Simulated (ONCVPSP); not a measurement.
**Pseudopotential generation for Th: ONCV, LDA (Perdew-Zunger), scalar-relativistic.**

thorium, optimised norm-conserving Vanderbilt (ONCV), made with ONCVPSP 4.0.1 (LDA (Perdew-Zunger), scalar-relativistic). Core [Xe] 4f14 5d10, reference 6s2 6p6 6d3 7s1. Waves: 6s+7s: rc 2.80 bohr, ncon 3, nbas 7, qcut 4.6 1/bohr, 2 projectors; 6p: rc 2.45 bohr, ncon 4, nbas 7, qcut 4.4 1/bohr, 2 projectors, debl 2.8 Ha; 6d: rc 3.20 bohr, ncon 4, nbas 9, qcut 2.5 1/bohr, 2 projectors, debl 1.3 Ha; f scattering state at 0.24 Ha: rc 2.50 bohr, ncon 3, nbas 6, qcut 4.8 1/bohr, 2 projectors, debl 2.3 Ha. Local part: polynomial inside 1.80 bohr (lpopt 5, dvloc0 4 Ha). Core correction: polynomial model core, fcfact 0.45.

In the f channel the program set the typed energies aside and used -0.112, 2.188 Ha.

All-electron outer shells of the reference configuration (LDA (Perdew-Zunger), scalar-relativistic, ld1.x):

| shell | level (eV) | outermost node (bohr) | outermost maximum (bohr) |
| --- | --- | --- | --- |
| 6s | -45.16 | 0.81 | 1.40 |
| 6p | -22.57 | 0.92 | 1.67 |
| 7s | -4.22 | 1.82 | 3.53 |
| 6d | -2.66 | 1.13 | 2.46 |

(1) Estimate the cutoffs (Ha) at which the residual kinetic energy of the hardest occupied pseudo-wave falls to 1 and 0.1 mHa per electron.

(2) Does the potential have ghost states?

(3) Tests: 6s2 6p6 6d2 7s2; 6s2 6p6 6d2 7s1; 6s2 6p6 6d2 7s0; 5f1 6s2 6p6 6d1 7s1. Which has the largest error in its energy relative to the reference configuration, and how large is it?

Results:

(1) 7.7 Ha and 27 Ha. The cutoffs count occupied waves only; projector 2 of the f channel, the hardest unoccupied one, needs 38 Ha at the loose tolerance.

(2) No bound ghost flagged; GHOST(+) flagged for d at 48.1 eV.

(3) 5f1 6s2 6p6 6d1 7s1, with +262 meV (all-electron minus pseudo) on +5.35 eV.

The ONCVPSP run behind this took 6 s (wall time) on one thread (processor not recorded).
